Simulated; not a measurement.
Reactions of `NC1=C[SiH]1[SiH3]`.

Program: an electronic-structure code. Geometries: PBE0-D4/def2-TZVP. ΔE: electronic, gas phase. CCSD(T)/CBS adds triple-zeta CCSD(T) − MP2 to the extrapolated MP2 energy (def2 sets, frozen cores). This one scheme is used for every species. Functionals use def2-TZVPP. One conformer a species, not always the lowest.

```json
{"reaction": "`NC1=C[SiH]1[SiH3]` + `N#CO` → `N#CO[SiH3]` + `NC1=C[SiH2]1`", "PBE-D4 (kJ/mol)": "-61", "HF/CBS(def2) (kJ/mol)": "-117", "CCSD/CBS(def2) (kJ/mol)": "-92"}
{"reaction": "`NC1=C[SiH]1[SiH3]` + `CNCS` → `CNCS[SiH3]` + `NC1=C[SiH2]1`", "PBE-D4 (kJ/mol)": "-56", "HF/CBS(def2) (kJ/mol)": "-66", "CCSD/CBS(def2) (kJ/mol)": "-62"}
{"reaction": "`NC1=C[SiH]1[SiH3]` + `[NH2][AlH2]` → `[AlH2][NH][SiH3]` + `NC1=C[SiH2]1`", "PBE-D4 (kJ/mol)": "-27", "HF/CBS(def2) (kJ/mol)": "-68", "CCSD/CBS(def2) (kJ/mol)": "-51"}
{"reaction": "`NC1=C[SiH]1[SiH3]` + `O[Si](O)(O)F` → `O[Si](O)(F)O[SiH3]` + `NC1=C[SiH2]1`", "PBE-D4 (kJ/mol)": "-73", "HF/CBS(def2) (kJ/mol)": "-135", "CCSD/CBS(def2) (kJ/mol)": "-106"}
{"reaction": "`NC1=C[SiH]1[SiH3]` → `[SiH3]/N=C1\\C[SiH2]1`", "PBE-D4 (kJ/mol)": "28", "HF/CBS(def2) (kJ/mol)": "8", "CCSD/CBS(def2) (kJ/mol)": "15"}
{"reaction": "`NC1=C[SiH]1[SiH3]` + HCl → `NC1=C[SiH]1Cl` + SiH₄", "PBE-D4 (kJ/mol)": "-91", "HF/CBS(def2) (kJ/mol)": "-127", "CCSD/CBS(def2) (kJ/mol)": "-107"}
{"reaction": "`NC1=C[SiH]1[SiH3]` + NH₃ → `NC1=C[SiH]1N` + SiH₄", "PBE-D4 (kJ/mol)": "-41", "HF/CBS(def2) (kJ/mol)": "-87", "CCSD/CBS(def2) (kJ/mol)": "-65"}
{"reaction": "`NC1=C[SiH]1[SiH3]` + silanol → disiloxane + `NC1=C[SiH2]1`", "PBE-D4 (kJ/mol)": "-72", "HF/CBS(def2) (kJ/mol)": "-135", "CCSD/CBS(def2) (kJ/mol)": "-105"}
{"reaction": "`NC1=C[SiH]1[SiH3]` → `[SiH3]C1=CN1[SiH3]`", "PBE-D4 (kJ/mol)": "171", "HF/CBS(def2) (kJ/mol)": "140", "CCSD/CBS(def2) (kJ/mol)": "146"}
{"reaction": "`NC1=C[SiH]1[SiH3]` → `NC1=C[SiH2]1` + `[SiH2]`", "PBE-D4 (kJ/mol)": "256", "HF/CBS(def2) (kJ/mol)": "211", "CCSD/CBS(def2) (kJ/mol)": "234"}
```

(1) Give the CCSD(T)/CBS values in the same order. (An estimate is asked.)

Largest T1 diagnostic: 0.014, for `[SiH3]/N=C1\C[SiH2]1`.

## Answers

(1) The program gave: -87, -63, -48, -101, 14, -105, -61, -100, 144, 240 kJ/mol.

Wall times of runs on species here (2 to 14 atoms): PBE-D4/def2-TZVPP single point (20 runs), 0.25 to 3.2 s each; PBE0-D4/def2-TZVPP single point (20 runs), 0.2 to 4.7 s each; PBE0-D4/def2-TZVP relaxation (20 runs), 0.65 s to 3.8 min each; PBE0-D4/def2-TZVP vibrational analysis (14 runs), 0.9 s to 3.5 min each; CCSD(T)/def2-TZVPP single point (20 runs), 0.25 s to 7.1 min each. They ran on 2 to 4 threads of various AMD EPYC, Arm Neoverse and Intel Xeon processors (where recorded). Some hosts were shared, so the times are rough. The program was a development build.
